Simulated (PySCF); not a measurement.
## [VO(CN)5]3-: what the settings change

The complex [VO(CN)5]3- (charge -3) contains V(IV), shell d1. The structure is a PBE0-D3(BJ)/def2-SVP, IEF-PCM water geometry optimised for multiplicity 2; coordination octahedral, point group C4v, metal–donor distances 1.59–2.32 Å.

The d shell alone is too small an active space for [VO(CN)5]3- (an active orbital has only 0.63 squared overlap with the free ion's shell): its levels, fitted parameters, g values and moments show what this model gives and aren't sound predictions.

```
12

V     0.0000    0.0000    0.0000
O     0.0000    0.0000    1.5866
C     0.0000    0.0000   -2.3229
N     0.0000    0.0000   -3.4935
C     2.1028    0.0000   -0.3125
N     3.2638    0.0000   -0.4452
C    -2.1028    0.0000   -0.3125
N    -3.2638    0.0000   -0.4452
C     0.0000    2.1028   -0.3125
N     0.0000    3.2638   -0.4452
C     0.0000   -2.1028   -0.3125
N     0.0000   -3.2638   -0.4452
```

Method (PySCF 2.14, density fitting): CASSCF(1,5) with orbitals averaged over all microstates of the shell, strongly contracted NEVPT2 on the averaged canonical orbitals; basis x2c-TZVPall on the metal, x2c-SVPall elsewhere; spin-free X2C; IEF-PCM water; spin-orbit coupling by state interaction with the mean-field operator over all roots.

Base run: NEVPT2 ground state 2B2 (from 2T2g), next 2E (from 2T2g) at 20242, then 2B1 (from 2Eg) at 27659 cm⁻¹, 10Dq(NEVPT2) 22493, ζ 183 cm⁻¹, g 1.960 1.987 1.987, μeff(300 K) 1.73 μB.

What happens with the basis x2c-TZVPall on all atoms?

NEVPT2 ground state 2B2 (from 2T2g), next 2E (from 2T2g) at 20147, then 2B1 (from 2Eg) at 26936 cm⁻¹, 10Dq(NEVPT2) 21675, ζ 183 cm⁻¹, g 1.959 1.987 1.987, μeff(300 K) 1.73 μB. It took 410 s against 82 s on a shared host of the same kind.

Charge-transfer states lie outside this active space and may come lower than some of these levels. NEVPT2 lifts 2E (from 2T2g) from 14567 to 20242 cm⁻¹; on the d shell alone it tends to overshoot states that fill the eg-type orbitals. NEVPT2 on the d shell alone tends to put d–d bands too high for such charged or covalently bound ions.

Hardware used for the timed runs behind this: one thread of Intel Xeon at 2.5 GHz. The machines were shared with other jobs.
